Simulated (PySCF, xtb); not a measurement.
In(OH)3(OH2) (H₅InO₄), SMILES O.[OH][In]([OH])[OH] (of its parts, which are bonded in the computed structure), neutral, multiplicity 1. Other conformers were not sampled.

Harmonic wavenumbers (cm⁻¹) from GFN2-xTB in xtb 6.7.1 at its own minimum, in rising order: 61, 108, 113, 118, 156, 176, 219, 232, 262, 289, 397, 431, 449, 466, 556, 704, 731, 749, 1452, 3494, 3523, 3659, 3670, 3682.

Question: What does PBE-D3(BJ)/def2-SVP (PySCF 2.14.0) give at its own minimum? (An estimate is asked for; the answer gives what the named calculation found.)

Answer: 65, 102, 112, 119, 189, 221, 246, 274, 320, 494, 522, 559, 569, 594, 759, 819, 850, 985, 1591, 3053, 3701, 3704, 3708, 3718. Paired by order, the mean absolute difference is 103 cm⁻¹ and the zero-point energies are 36.7 and 39.0 kcal/mol.
